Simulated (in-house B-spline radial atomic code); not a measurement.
Ionisation energies with and without relativity, with size and susceptibility from the Dirac run. Dirac energy differences include first-order Breit, QED and recoil terms. NIST's values go from ground level to ground level; the uncertainty of those that are theory runs from under 0.1 % in few-electron ions to several per cent in heavy many-electron ones. Computed with an all-electron radial atomic-structure program (B-spline basis): non-relativistic Hartree-Fock and Dirac-Hartree-Fock, averages of the configuration (point nuclei without relativity, finite nuclei with it).

For ions that NIST doesn't list, the configuration is carried over from the isoelectronic series.

```
 ion           configuration     configuration after  ionisation non-relativistic (eV)  ionisation Dirac Breit and QED (eV)  tabulated value (eV)    tabulated kind  radius at density 0.001 (bohr)  diamagnetic susceptibility (10⁻⁶ cm³/mol)
Cr4+                [Ar] 3d2                [Ar] 3d1                             67.40                                67.10                 69.46    semi-empirical                           2.516                                    -8.6125
Fe4+                [Ar] 3d4                [Ar] 3d3                                 ?                                    ?                     ?    semi-empirical                               ?                                          ?
Zn4+                [Ar] 3d8                [Ar] 3d7                             83.84                                83.31                  82.6    semi-empirical                           2.359                                    -8.4729
Nb4+                [Kr] 4d1       [Ar] 3d10 4s2 4p6                             49.93                                49.37               50.5728          measured                           2.998                                    -16.598
Sn4+               [Kr] 4d10                [Kr] 4d9                                 ?                                    ?                     ?          measured                               ?                                          ?
Hg4+           [Xe] 4f14 5d8           [Xe] 4f14 5d7                             65.16                                63.47                  61.2          measured                           3.053                                    -26.703
Pa4+                [Rn] 5f1  [Xe] 4f14 5d10 6s2 6p6                             50.34                                42.76                  44.3  tabulated theory                           3.477                                    -37.735
Pu4+                [Rn] 5f4                [Rn] 5f3                                 ?                                    ?                     ?  tabulated theory                               ?                                          ?
Fl4+       [Rn] 5f14 6d9 7s1       [Rn] 5f14 6d7 7s2                                 -                                    -                     -                 -                           3.363                                    -40.802
Og4+  [Rn] 5f14 6d10 7s2 7p2  [Rn] 5f14 6d10 7s2 7p1                             43.55                                47.07                     -                 -                            3.73                                    -46.111
```

(1) Fill in the row of Fe4+.

(2) Fill in the row of Sn4+.

(3) Fill in the row of Pu4+.

Answers

(1) ionisation non-relativistic (eV): 73.07; ionisation Dirac Breit and QED (eV): 72.71; tabulated value (eV): 75; radius at density 0.001 (bohr): 2.475; diamagnetic susceptibility (10⁻⁶ cm³/mol): -8.6804.

(2) ionisation non-relativistic (eV): 76.45; ionisation Dirac Breit and QED (eV): 75.52; tabulated value (eV): 77.03; radius at density 0.001 (bohr): 2.741; diamagnetic susceptibility (10⁻⁶ cm³/mol): -17.831.

(3) ionisation non-relativistic (eV): 56.62; ionisation Dirac Breit and QED (eV): 48.11; tabulated value (eV): 49; radius at density 0.001 (bohr): 3.363; diamagnetic susceptibility (10⁻⁶ cm³/mol): -37.166.

Time and hardware: 39 timed runs behind this took 0.04 to 2.3 s of wall time each (median 1 s), on one thread (processor not recorded).
